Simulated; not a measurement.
Computed with an electronic-structure code on PBE0-D4/def2-TZVP structures; ΔE is electronic, products minus reactants. CBS: MP2 limit from def2 TZ/QZ plus the TZ coupled-cluster correction, frozen cores. This one scheme is used for every species. Functionals use def2-TZVPP. B3LYP here is the variant with VWN-RPA as its local correlation; programs differ in this. HSE06 is defined as in plane-wave codes. One conformer a species, not always the lowest.

Consider the formal exchange of groups at a C–N bond: `NC1[SiH2][SiH2]1` + BH₃ → `BC1[SiH2][SiH2]1` + NH₃.

```
             level  ΔE (kJ/mol)  difference from CCSD(T)/CBS
       LDA (SPW92)       -177.0                        -11.3
            PBE-D4       -168.8                         -3.1
           BLYP-D4       -156.3                          9.4
         r2SCAN-D4       -171.7                         -6.0
            B97M-V       -172.7                         -7.0
           PBE0-D4       -167.3                         -1.6
          B3LYP-D4       -157.0                          8.7
        r2SCANh-D4       -171.2                         -5.5
        r2SCAN0-D4       -170.3                         -4.6
          HSE06-D4       -167.5                         -1.8
          BHLYP-D4       -154.9                         10.8
      CAM-B3LYP-D4       -155.3                         10.4
           ωB97X-V       -155.6                         10.1
           ωB97M-V       -164.3                          1.4
          PBE-QIDH       -168.4                         -2.7
               PBE       -168.1                         -2.4
            revPBE       -163.9                          1.8
              BLYP       -155.0                         10.7
            r2SCAN       -171.6                         -5.9
              PBE0       -166.7                         -1.0
             B3LYP       -155.7                         10.0
           r2SCANh       -171.1                         -5.4
             HSE06       -166.9                         -1.2
             BHLYP       -153.2                         12.5
         CAM-B3LYP       -154.6                         11.1
           LC-ωPBE       -161.8                          3.9
       HF/def2-SVP       -127.2                         38.5
      MP2/def2-SVP       -153.8                         11.9
     CCSD/def2-SVP       -143.3                         22.4
  CCSD(T)/def2-SVP       -146.5                         19.2
     HF/def2-TZVPP       -138.8                         26.9
    MP2/def2-TZVPP       -170.4                         -4.7
SCS-MP2/def2-TZVPP       -159.7                          6.0
CCSD(T)/def2-TZVPP       -163.2                          2.5
     HF/def2-QZVPP       -139.2                         26.5
    MP2/def2-QZVPP       -172.0                         -6.3
SCS-MP2/def2-QZVPP       -161.3                          4.4
      HF/CBS(def2)       -139.3                         26.4
     MP2/CBS(def2)       -172.9                         -7.2
    CCSD/CBS(def2)       -161.6                          4.1
       CCSD(T)/CBS       -165.7                            0
```

Largest T1 diagnostic among the species: 0.014.

Leaving LDA and LC-ωPBE aside and taking each functional with its dispersion term where it has one, the values spread over 17.7 kJ/mol, from B97M-V to BHLYP-D4. LDA lies −8.9 kJ/mol from PBE without D4. At CCSD(T), def2-SVP lies +19.2 kJ/mol from the extrapolated value and def2-TZVPP +2.5 kJ/mol. In def2-TZVPP, CCSD(T) changes the Hartree–Fock value by −24.4 kJ/mol (the triples alone add −4.1 kJ/mol) and MP2 changes it by −31.6 kJ/mol.

CCSD(T)/CBS has its own doubt, a few kJ/mol and more with outer-core shells, so smaller differences from it don't rank the levels.

Wall-clock times of runs on species here (4 to 11 atoms): HSE06-D4/def2-TZVPP single point, 0.45 s; PBE-D4/def2-TZVPP single point (4 runs), 0.65 to 4.1 s each; LC-wPBE/def2-TZVPP single point (3 runs), 0.75 to 4.7 s each; r2SCANh-D4/def2-TZVPP single point (4 runs), 0.75 to 8.5 s each; wB97M-V/def2-TZVPP single point (4 runs), 1.5 to 20 s each; CCSD(T)/def2-TZVPP single point (4 runs), 0.85 s to 9.4 min each. They ran on 2 threads of various AMD EPYC and Arm Neoverse processors (where recorded). Some hosts were shared with other jobs. The program was a development build.
